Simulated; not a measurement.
The americium ion Am+, configuration [Rn] 5f7 6d1 (not the ground configuration). Method: scalar-relativistic Kohn-Sham, BLYP, spin-polarised, spherical densities, finite nucleus; open shells are filled with parallel spins first (spin-orbit coupling, left out, can overturn this in heavy ions); Fermi nuclear charge, rms radius 5.9048 fm; computed with a radial shooting solver on a logarithmic mesh with Libxc functionals.

Local quantities along the radius. ELF = 1/(1 + alpha^2) is the electron localisation function; alpha = (tau - tau_W)/tau_unif compares the Pauli kinetic energy density with that of the uniform gas (summed over spins); s = |grad rho|/(2 (3 pi^2)^(1/3) rho^(4/3)) is the reduced gradient. tau is taken from the large components.

r (bohr)    ELF    alpha       s
0.001003  1.000  0.02061  0.9380
0.001371  0.999  0.02452  0.8205
0.001888  0.999  0.03082  0.7363
0.0026    0.998  0.04140  0.6844
0.00358   0.996  0.06063  0.6620
0.004891  0.991  0.09784  0.6676
0.006736  0.968   0.1826  0.6996
0.009276  0.867   0.3910  0.7431
0.01277   0.570   0.8684  0.7314
0.01759   0.340    1.393  0.5395
0.02403   0.452    1.101  0.3117
0.0331    0.705   0.6466  0.3073
0.04558   0.704   0.6477  0.4323
0.06277   0.406    1.209  0.4386
0.08575   0.446    1.115  0.2133
0.1181    0.702   0.6510  0.2993
0.1626    0.444    1.119  0.4507
0.224     0.427    1.159  0.1634
0.3084    0.716   0.6295  0.3152
0.4214    0.424    1.166  0.5524
0.5803    0.449    1.108  0.2894
0.7991    0.621   0.7813  0.4366
1.1       0.421    1.172  0.5248
1.503     0.542   0.9193  0.5497
2.07      0.507   0.9864  0.8916
2.851     0.186    2.093   1.523
3.926     0.045    4.582   2.324
5.407     0.014    8.490   3.903
7.387     0.002    23.39   8.983
10.17     0.000    134.7   30.48

On this mesh the ELF has minima near r = 0.018, 0.074, 0.19, 0.49, 1.1 bohr, which separate the shells, and maxima near 0.039 (0.75), 0.12 (0.70), 0.31 (0.72), 0.68 (0.63), 1.8 (0.57).

Time and hardware: the run behind this took 0.34 s on one thread (processor not recorded).
